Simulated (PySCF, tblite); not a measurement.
Isomers of C4H14N2Si3. Computed with GFN2-xTB (tblite): harmonic, unscaled wavenumbers at the GFN2-xTB geometry, gas phase. Against measured fundamentals such values can be off by several per cent, at times by over 20. Modes of hydrogen on silicon can be 10 to 20 % off. One conformer each.

Electronic energies: PBE0/pcSseg-1 single points on the GFN2-xTB geometries (PySCF, gas phase).

```json
{"SMILES": "[H]/N=C/[C@@H]([C@@H]1C[SiH2]1)N([SiH3])[SiH3]", "electronic energy, lowest = 0 (kcal/mol)": "69.4"}
{"SMILES": "C[SiH2]N([SiH3])[SiH2]CCC#N", "electronic energy, lowest = 0 (kcal/mol)": "2.7"}
{"SMILES": "[SiH3][C@H](C1CC1)[SiH]1N[SiH2]N1", "electronic energy, lowest = 0 (kcal/mol)": "0.0"}
{"SMILES": "C[C@@H]([SiH3])[Si@](N)(C#N)C[SiH3]", "electronic energy, lowest = 0 (kcal/mol)": "9.6"}
```

Task: How do GFN2-xTB zero-point energies change the relative energies?

Result: 
| SMILES | ZPE (kcal/mol) | of it from modes above 1550 cm⁻¹ | electronic (kcal/mol) | with ZPE, lowest = 0 (kcal/mol) | lowest mode (cm⁻¹) | rings |
| --- | --- | --- | --- | --- | --- | --- |
| [SiH3][C@H](C1CC1)[SiH]1N[SiH2]N1 | 105.4 | 55.5 | 0.0 | 0.0 | 27 | 2 |
| C[SiH2]N([SiH3])[SiH2]CCC#N | 102.7 | 55.9 | 2.7 | 0.0 | 11 | 0 |
| C[C@@H]([SiH3])[Si@](N)(C#N)C[SiH3] | 103.1 | 58.3 | 9.6 | 7.2 | 35 | 0 |
| [H]/N=C/[C@@H]([C@@H]1C[SiH2]1)N([SiH3])[SiH3] | 102.0 | 54.3 | 69.4 | 65.9 | 37 | 1 |

The zero-point energies span 3.4 kcal/mol, from `[H]/N=C/[C@@H]([C@@H]1C[SiH2]1)N([SiH3])[SiH3]` to `[SiH3][C@H](C1CC1)[SiH]1N[SiH2]N1`. The order is unchanged, ties at the printed digit aside.

Task: And how do the electronic energies of GFN2-xTB itself compare?

Result: `[SiH3][C@H](C1CC1)[SiH]1N[SiH2]N1` 0.0; `C[SiH2]N([SiH3])[SiH2]CCC#N` 4.3; `C[C@@H]([SiH3])[Si@](N)(C#N)C[SiH3]` 55.2; `[H]/N=C/[C@@H]([C@@H]1C[SiH2]1)N([SiH3])[SiH3]` 40.8 kcal/mol, lowest = 0. Against the energies above, taken from the same isomer `[SiH3][C@H](C1CC1)[SiH]1N[SiH2]N1`, the largest difference is 45.6 kcal/mol.

Task: What do entropy and thermal enthalpy add at 298.15 K and 1 bar (rigid rotor, harmonic oscillator, one conformer each)?

Result: 
```json
{"SMILES": "[SiH3][C@H](C1CC1)[SiH]1N[SiH2]N1", "point group": "C1", "symmetry number": "1", "S (cal/(mol K))": "116.7", "H − H(0) (kcal/mol)": "9.18", "ZPE + H − H(0) − TS (kcal/mol)": "79.8"}
{"SMILES": "C[C@@H]([SiH3])[Si@](N)(C#N)C[SiH3]", "point group": "C1", "symmetry number": "1", "S (cal/(mol K))": "126.2", "H − H(0) (kcal/mol)": "10.55", "ZPE + H − H(0) − TS (kcal/mol)": "76.0"}
{"SMILES": "[H]/N=C/[C@@H]([C@@H]1C[SiH2]1)N([SiH3])[SiH3]", "point group": "C1", "symmetry number": "1", "S (cal/(mol K))": "114.1", "H − H(0) (kcal/mol)": "9.07", "ZPE + H − H(0) − TS (kcal/mol)": "77.0"}
```

Not tabulated: `C[SiH2]N([SiH3])[SiH2]CCC#N` (lowest mode only 11 cm⁻¹).

Wall times with 23 atoms in the input, where recorded: PBE0/pcSseg-1 NMR shielding in PySCF (4 runs), 97 s to 2.7 min each. They ran on one thread of Arm Neoverse N1 or Intel Xeon (where recorded). Each time covers all that its run computed. Some hosts were shared with other jobs, which can slow a run.
